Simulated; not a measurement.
Program: an electronic-structure code.

Input:

```yaml
crystal:
  periodic: [false, false, false]
  atoms:
    - { symbol: C, position_ang: [0.980642, -0.533198, -2.100519] }
    - { symbol: C, position_ang: [1.46599, -0.647451, -0.627964] }
    - { symbol: C, position_ang: [0.622944, 0.23986, 0.375037] }
    - { symbol: O, position_ang: [0.627783, 1.671389, -0.009441] }
    - { symbol: Si, position_ang: [-1.210045, -0.292281, 0.512382] }
    - { symbol: C, position_ang: [-2.028272, 0.570304, 1.969914] }
    - { symbol: H, position_ang: [1.686359, -1.036325, -2.787446] }
    - { symbol: H, position_ang: [-0.015992, -0.994389, -2.228377] }
    - { symbol: H, position_ang: [0.905475, 0.532703, -2.388527] }
    - { symbol: H, position_ang: [1.434887, -1.706632, -0.296245] }
    - { symbol: H, position_ang: [2.528623, -0.323462, -0.574416] }
    - { symbol: H, position_ang: [1.09807, 0.098491, 1.384091] }
    - { symbol: H, position_ang: [1.647843, 1.87535, 0.000791] }
    - { symbol: H, position_ang: [-1.922581, 0.030699, -0.715433] }
    - { symbol: H, position_ang: [-1.253365, -1.735971, 0.706509] }
    - { symbol: H, position_ang: [-1.979193, 1.666015, 1.857146] }
    - { symbol: H, position_ang: [-1.535686, 0.308511, 2.921052] }
    - { symbol: H, position_ang: [-3.091081, 0.287688, 2.053346] }
basis:
  gaussian: { orbitals: STO-3G }
hamiltonian:
  xc: pbe
md:
  timestep: 0.5
  n_steps: 25
  ensemble: berendsen
  temperature: 1000.0
  initial_velocities: maxwell_boltzmann
  seed: 84035
scf:
  lower_state_search: "off"
```

Launched with:

```bash
$ dft run input.yaml --threads 1 --pin off --max-ram 2048MiB --backend cpu --events-out ev --progress --plain --runs-dir out
```

Q: Does this input run?

A: The input was rejected before any iteration.

```
Error: YAML parse error: error: line 29 column 13: unknown variant `berendsen`, expected one of nve, nve_milne, nvt_langevin, nvt_nose_hoover, npt_langevin
  --> <input>:29:13
   |
27 |   timestep: 0.5
28 |   n_steps: 25
29 |   ensemble: berendsen
   |             ^ unknown variant `berendsen`, expected one of nve, nve_milne, nvt_langevin, nvt_nose_hoover, npt_langevin
30 |   temperature: 1000.0
31 |   initial_velocities: maxwell_boltzmann
```

Run time: the PBE/STO-3G dynamics run behind this (18 atoms in its input) lasted 0.03 s of wall time on one thread of Arm Neoverse V2. The host was shared, and the program was a development build.
